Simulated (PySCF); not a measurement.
A mixed set of molecules. Theory: TDDFT wB97X-D/def2-SVPD, vertical, gas phase, core orbitals frozen in the response (PySCF 2.14.0, density-fitted response routines). Geometries: GFN2-xTB; one conformer of each isolated species. Triplets are in the Tamm–Dancoff approximation.

Question: Rank by computed lowest singlet excitation energy, highest first.
A. `S1[Si@@H](C)S[C@@H](C#N)C1`
B. `F[C@@H]1CCCC1(F)F`
C. `N#C[C@@H]1S[C@@H]1CS[SiH3]`
D. `[SiH3]C/C(=C\[SiH3])Cl`
E. `Nc1ccsc1S[SiH3]`

Answer: B (8.75 eV), D (6.07 eV), A (5.21 eV), E (4.83 eV), C (4.53 eV).

```csv
SMILES,S1 (eV),α (au),HOMO (eV),first f ≥ 0.01 (nm),gap (eV),S1 mainly
F[C@@H]1CCCC1(F)F,8.75,58.0,-11.06,132,13.30,H→L (38%)
[SiH3]/C=C(/Cl)C[SiH3],6.07,105.4,-9.10,204,10.04,H→L (96%)
C[Si@@H]1SC[C@H](C#N)S1,5.21,109.6,-9.14,197,9.88,H-1→L (90%)
Nc1ccsc1S[SiH3],4.83,119.6,-7.68,257,8.77,H→L (94%)
N#C[C@@H]1S[C@@H]1CS[SiH3],4.53,114.7,-8.89,199,9.28,H-1→L (79%)
```

H and L stand for HOMO and LUMO.

- `F[C@@H]1CCCC1(F)F`: Löwdin shares by element: HOMO carbon 32% or more, fluorine 28% or more (atoms not listed hold the other 40%); LUMO carbon 26% or more, hydrogen 20% or more (atoms not listed hold the other 53%).
- `[SiH3]/C=C(/Cl)C[SiH3]`: Löwdin shares by element: HOMO carbon 62%, chlorine 19% (atoms not listed hold the other 19%); LUMO carbon 52% or more, silicon 14% or more, chlorine 8% (atoms not listed hold the other 26%).
- `C[Si@@H]1SC[C@H](C#N)S1`: Löwdin shares by element: HOMO sulfur 68% or more, carbon 9% or more, silicon 8%; LUMO sulfur 50%, silicon 14%, carbon 12% or more (atoms not listed hold the other 24%).
- `Nc1ccsc1S[SiH3]`: Löwdin shares by element: HOMO carbon 38% or more, nitrogen 22%, sulfur 12% or more (atoms not listed hold the other 29%); LUMO carbon 46% or more, sulfur 16% or more (atoms not listed hold the other 38%).
- `N#C[C@@H]1S[C@@H]1CS[SiH3]`: Löwdin shares by element: HOMO sulfur 73%, silicon 8%, carbon 8% or more; LUMO sulfur 46% or more, carbon 27% or more, nitrogen 10% (atoms not listed hold the other 17%).

Run times: 5 timed runs behind this (TDDFT wB97X-D/def2-SVPD; inputs of 15 atoms) needed 62 s to 3.7 min of wall time each (median 2.2 min), on one thread of Arm Neoverse N1 or Intel Xeon at 2.5 GHz (where recorded). Some hosts were shared, so the times are rough.
